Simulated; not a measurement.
`C=NC(=N)[TeH]` + PH₃ → `P[TeH]` + `C=NC=N` at 298.15 K and 1 bar (ligand exchange at a Te–C bond).

Isolated molecules relaxed with PBE0-D4/def2-TZVP; ΔE leaves out vibrations. CCSD(T)/CBS is the MP2 limit (def2-TZVPP, def2-QZVPP) plus CCSD(T) − MP2 in def2-TZVPP, frozen cores. This one scheme is used for every species. Elements past krypton have def2 core potentials. For Te outer-core shells are correlated without core-valence functions, which leaves a few kJ/mol of doubt a bond. One conformer a species, not always the lowest.

| species | CCSD(T)/CBS energy (Eh) | H − E (kJ/mol) | S (J/(mol·K)) |
| --- | --- | --- | --- |
| `C=NC(=N)[TeH]` | -455.57802 | 173.6 | 348.2 |
| PH₃ | -342.72256 | 73.1 | 210.2 |
| `P[TeH]` | -610.46278 | 77.5 | 290.3 |
| `C=NC=N` | -187.86113 | 178.0 | 278.6 |

H − E and S are ideal-gas, rigid-rotor, harmonic terms from PBE0-D4/def2-TZVP, for one conformer and one mirror image of each species. 1 Eh = 2625.50 kJ/mol, R = 8.31446 J/(mol·K).

Question: By hand: ΔE, ΔH, ΔS and ΔG.

Answer: ΔE = (-610.46278) + (-187.86113) − (-455.57802) − (-342.72256) = -0.02333 Eh = -61.3 kJ/mol. Δ(H − E) = 77.5 + 178.0 − 173.6 − 73.1 = 8.8, so ΔH = -52.5 kJ/mol. ΔS = 290.3 + 278.6 − 348.2 − 210.2 = 10.5 J/(mol·K). ΔG = -52.5 − 298.15 × (10.5)/1000 = -55.6 kJ/mol.

Question: By hand: the equilibrium constant, and the temperature at which ΔG would vanish if ΔH and ΔS stayed fixed.

Answer: log₁₀ K = −ΔG/(RT ln 10) = 9.7. ΔH and −TΔS have one sign here, so there is no such temperature.

The number of gas molecules stays the same, so ΔS is small and ΔH decides. A doubt of 5 kJ/mol in ΔE shifts log₁₀ K by 0.9 here. Other conformers and mirror images would add mixing entropy, several J/(mol·K) or more a flexible species. Modes under 60 cm⁻¹, often nearly free rotors, make the harmonic entropy too high. These are equilibria of isolated gas molecules and say nothing of rates. Largest T1 diagnostic: 0.014 (customary marks: 0.02 for closed shells, 0.045 for open ones).

ΔS is within the doubt of such terms, so its sign, and with it that verdict, could turn.

Wall-clock times of runs on species here (4 to 9 atoms): PBE0-D4/def2-TZVPP single point (4 runs), 0.65 to 2.5 s each on 2 to 4 threads; CCSD(T)/def2-QZVPP single point, 10 s on 2 threads; PBE0-D4/def2-TZVP relaxation (4 runs), 2.5 s to 1.8 min each on 2 to 4 threads; MP2/def2-QZVPP single point (3 runs), 5.5 to 18 s each on 2 to 4 threads; CCSD(T)/def2-TZVPP single point (4 runs), 1 s to 2.4 min each on 2 to 4 threads; PBE0-D4/def2-TZVP vibrational analysis (4 runs), 8.5 s to 1.8 min each on 2 to 4 threads. They ran on Arm Neoverse V1 or Arm Neoverse V2 (where recorded). Some hosts were shared, so the times are rough. The program was a development build.
